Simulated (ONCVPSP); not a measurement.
Sr ONCV: all-electron and pseudo phase curves

```
Element                 : Sr (Z = 38)
Generator               : ONCVPSP 4.0.1
Type                    : optimised norm-conserving Vanderbilt (ONCV)
Functional              : PBE
Relativity              : scalar-relativistic
Frozen core             : [Ar] 3d10
Valence charge          : 10
Reference configuration : 4s2 4p6 5s1.5 (charge +0.5)
Partial waves           : 4s+5s: rc 1.90 bohr, ncon 4, nbas 7, qcut 8.3 1/bohr, 2 projectors; 4p: rc 2.55 bohr, ncon 4, nbas 7, qcut 5.9 1/bohr, 2 projectors, debl 3.4 Ha; d scattering state at 0.33 Ha: rc 2.15 bohr, ncon 3, nbas 6, qcut 5.1 1/bohr, 2 projectors, debl 1.7 Ha
Local potential         : polynomial inside 1.90 bohr (lpopt 5, dvloc0 4 Ha)
Core correction         : none
```

In the d channel the program set the typed energies aside and used 0.050, 1.750 Ha.

The phase is arctan(r·R′/R) of the radial function R(r), unwrapped; energies in Ha, scanned from -3 to 5 Ha. A pole is an energy at which the radial function vanishes at the test radius. The pseudo phase is shifted by a multiple of π to meet the all-electron one at the reference energy, and phase errors are pseudo minus all-electron; the curves can meet again beyond the range given. Levels narrower than the energy grid can be missing from the lists of poles.

```csv
channel,radius (bohr),reference energy (Ha),"poles, all-electron","poles, pseudo",unbroken range about the reference energy with phases within 0.05 rad,phase error 1 Ha above the reference energy (rad)
s,1.92,-0.22,-1.02,"-1.02, 1.20",below 1.0,-0.011
p,2.59,-0.95,"-0.78, 2.59","-0.78, 2.59",below 4.4,-0.004
d,2.18,0.05,0.92,0.92,the whole range,+0.000
```

Note: no bound ghost flagged; GHOST(+) flagged for s at 32.4 eV.

Phases in the s channel:

```json
{"E (Ha)": "-2.98", "all-electron": "1.062", "pseudo": "1.061"}
{"E (Ha)": "-2.54", "all-electron": "0.766", "pseudo": "0.766"}
{"E (Ha)": "-2.10", "all-electron": "-0.287", "pseudo": "-0.287"}
{"E (Ha)": "-1.66", "all-electron": "-1.231", "pseudo": "-1.231"}
{"E (Ha)": "-1.22", "all-electron": "-1.503", "pseudo": "-1.504"}
{"E (Ha)": "-0.78", "all-electron": "-1.632", "pseudo": "-1.632"}
{"E (Ha)": "-0.34", "all-electron": "-1.725", "pseudo": "-1.725"}
{"E (Ha)": "0.10", "all-electron": "-1.820", "pseudo": "-1.820"}
{"E (Ha)": "0.54", "all-electron": "-1.946", "pseudo": "-1.948"}
{"E (Ha)": "0.98", "all-electron": "-2.168", "pseudo": "-2.220"}
{"E (Ha)": "1.42", "all-electron": "-2.675", "pseudo": "-5.586"}
{"E (Ha)": "1.86", "all-electron": "-3.574", "pseudo": "-6.508"}
{"E (Ha)": "2.30", "all-electron": "-4.124", "pseudo": "-7.169"}
{"E (Ha)": "2.74", "all-electron": "-4.355", "pseudo": "-7.445"}
{"E (Ha)": "3.18", "all-electron": "-4.473", "pseudo": "-7.579"}
{"E (Ha)": "3.62", "all-electron": "-4.545", "pseudo": "-7.658"}
{"E (Ha)": "4.06", "all-electron": "-4.594", "pseudo": "-7.711"}
{"E (Ha)": "4.50", "all-electron": "-4.631", "pseudo": "-7.750"}
{"E (Ha)": "4.94", "all-electron": "-4.661", "pseudo": "-7.780"}
```

The ONCVPSP run behind this took 2.8 s (wall time) on one thread (processor not recorded).
